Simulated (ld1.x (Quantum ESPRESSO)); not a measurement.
# Pseudopotential generation for C (Z = 6): PAW, PW91, non-relativistic.

The input file (ld1.x (Quantum ESPRESSO) 7.5):

```
&input
   title='C', zed=6., rel=0, dft='PW91', iswitch=3,
   config='[He] 2s2 2p2',
   nld=2, rlderiv=3.25, eminld=-3.0, emaxld=5.0, deld=0.02
 /
 &inputp
   pseudotype=3, lpaw=.true., tm=.true., lloc=-1, rcloc=1.15,
   nlcc=.true., new_core_ps=.true., rcore=0.75,
   which_augfun='GAUSS', rmatch_augfun=0.90,
   file_pseudopw='C.UPF', file_wfcaegen='ae.wfc', file_wfcncgen='nc.wfc', file_beta='beta', file_chi='chi', file_wfcusgen='us.wfc'
 /
4
2S  1  0   2.00   0.00  1.15  1.35  0.0
2S  1  0   0.00   0.40  1.15  1.35  0.0
2P  2  1   2.00   0.00  2.60  3.00  0.0
2P  2  1   0.00   3.65  2.60  3.00  0.0
 &test
   configts(1)='2s2 2p2'
 /
```

Command:

```bash
ld1.x < C.in > C.out
```

The program printed (shortened: banner, matrices, multipoles, cross overlaps and the repeated all-electron block are left out):

```
Program LD1 v.7.5
     --------------------------- All-electron run ----------------------------

     C

     atomic number is  6.00
     dft =PW91   lsd =0 sic =0 latt =0  beta=0.20 tr2=1.0E-14
     Exchange-correlation= PW91
                           (   1   4   2   2   0   0   0)
     mesh =1073 r(mesh) = 100.30751 a.u. xmin = -7.00 dx = 0.01250
     1 Ry =  13.60569312 eV

     n l     nl                  e(Ry)          e(Ha)          e(eV)
     1 0     1S 1( 2.00)       -20.1079       -10.0540      -273.5825
     2 0     2S 1( 2.00)        -1.0132        -0.5066       -13.7849
     2 1     2P 1( 2.00)        -0.3929        -0.1965        -5.3462

     final scf error:  6.6E-15 reached in  35 iterations

     Etot =     -75.561380 Ry,     -37.780690 Ha,   -1028.064948 eV

     Ekin =      75.291309 Ry,      37.645654 Ha,    1024.390438 eV
     Encl =    -176.035767 Ry,     -88.017883 Ha,   -2395.088623 eV
     Eh   =      35.402823 Ry,      17.701411 Ha,     481.679939 eV
     Exc  =     -10.219744 Ry,      -5.109872 Ha,    -139.046702 eV

     normalization and overlap integrals

     s(1S/1S) =  1.000000  <r> =   0.2708  <r2> =    0.0994  r(max) =   0.1730
     s(2S/2S) =  1.000000  <r> =   1.5712  <r2> =    2.9905  r(max) =   1.2162
     s(2P/2P) =  1.000000  <r> =   1.7989  <r2> =    4.2631  r(max) =   1.2011

     ------------------------ End of All-electron run ------------------------

     --------------------- Generating PAW atomic setup --------------------

      Generating local potential from pseudized AE potential:
      Matching radius rcloc =   1.1500

      Local pseudo, rcloc= 1.143 Estimated cut-off energy=    18.31 Ry

      Computing core charge for nlcc:

       r > 0.76 : true rho core
      Core charge pseudized with two Bessel functions
      Integrated core pseudo-charge :   0.49
      Wfc-us  2S rcutus= 1.361  Estimated cut-off energy=    24.59 Ry
      Wfc-us  2S rcutus= 1.361  Estimated cut-off energy=    27.93 Ry
      Wfc-us  2P rcutus= 3.029  Estimated cut-off energy=     8.87 Ry
      Wfc-us  2P rcutus= 3.029  Estimated cut-off energy=    14.60 Ry

     Required augmentation: GAUSS   radius:    0.900000
     Message from routine us2paw:
     GAUSS augmentation functions are ususally harder than BESSEL; use BESSEL instead unless you have discontinuity in local potential

     Estimated PAW energy =  -17.823089 Ryd

     ------------------- End of pseudopotential generation -------------------

     Computing logarithmic derivative in   3.24466
     Computing logarithmic derivative in   3.24466
     Computing the partial wave expansion
     R is outside the sphere for l=    0 j= 0.00
     R is outside the sphere for l=    0 j= 0.00
     R is outside the sphere for l=    1 j= 0.00
     R is outside the sphere for l=    1 j= 0.00

     ---------------------- Testing the pseudopotential ----------------------

     C

     atomic number is  6.00   valence charge is  4.00
     dft = SLA  PW   GGX  GGC   lsd =0 sic =0 latt =0  beta=0.20 tr2=1.0E-14
     mesh =1073 r(mesh) = 100.30751 xmin = -7.00 dx = 0.01250

     n l     nl             e AE (Ry)        e PS (Ry)    De AE-PS (Ry)
     1 0     2S   1( 2.00)       -1.01317       -1.01317        0.00000
     2 1     2P   1( 2.00)       -0.39294       -0.39294        0.00000

     eps = 1.5E-16  iter =  1

     Etot =     -75.561380 Ry,     -37.780690 Ha,   -1028.064948 eV
     Etotps =   -17.823089 Ry,      -8.911544 Ha,    -242.495478 eV

     Ekin =      11.519504 Ry,       5.759752 Ha,     156.730841 eV
     Encl =     -27.893981 Ry,     -13.946991 Ha,    -379.516950 eV
     Ehrt =       8.771132 Ry,       4.385566 Ha,     119.337334 eV
     Ecxc =     -10.219744 Ry,      -5.109872 Ha,    -139.046702 eV
     (Ecc =      -0.682444 Ry,      -0.341222 Ha,      -9.285126 eV)

     ---------------------- End of pseudopotential test ----------------------
```

Generation and configuration tests took about 0.52 s on one core of a shared server CPU.

Transferability test of the new file with ld1.x, input:

```
&input
   title='C', zed=6., rel=0, dft='PW91', iswitch=2,
   config='[He] 2s2 2p2'
 /
 &test
   file_pseudo='C.UPF', nconf=8,
   configts(1)='2s2 2p2',
   configts(2)='2s2 2p1',
   configts(3)='2s2 2p0',
   configts(4)='2s1 2p0',
   configts(5)='2s1 2p3',
   configts(6)='2s2 2p1.5',
   configts(7)='2s2 2p2.3',
   configts(8)='2s0 2p4'
 /
```

```bash
ld1.x < C.test.in > C.test.out
```

Pseudopotential blocks of its output, shortened (energy terms left out):

```
     ---------------------- Testing the pseudopotential ----------------------

     n l     nl             e AE (Ry)        e PS (Ry)    De AE-PS (Ry)
     1 0     2S   1( 2.00)       -1.01317       -1.01317        0.00000
     2 1     2P   1( 2.00)       -0.39294       -0.39294        0.00000

     eps = 1.8E-16  iter =  1

     Etot =     -75.561380 Ry,     -37.780690 Ha,   -1028.064947 eV
     Etotps =   -17.823089 Ry,      -8.911544 Ha,    -242.495478 eV

     ---------------------- End of pseudopotential test ----------------------

          ---------------------- Testing the pseudopotential ----------------------

     n l     nl             e AE (Ry)        e PS (Ry)    De AE-PS (Ry)
     1 0     2S   1( 2.00)       -1.89650       -1.89865        0.00215
     2 1     2P   1( 1.00)       -1.25557       -1.25546       -0.00011

     eps = 5.8E-15  iter = 13

     Etot =     -74.757896 Ry,     -37.378948 Ha,   -1017.132985 eV
     Etotps =   -17.018972 Ry,      -8.509486 Ha,    -231.554909 eV
     dEtot_ae =       0.803484 Ry
     dEtot_ps =       0.804117 Ry,   Delta E=      -0.000633 Ry

     ---------------------- End of pseudopotential test ----------------------
```

The test run then stopped with an error in new_paw_hamiltonian: “negative rho”.
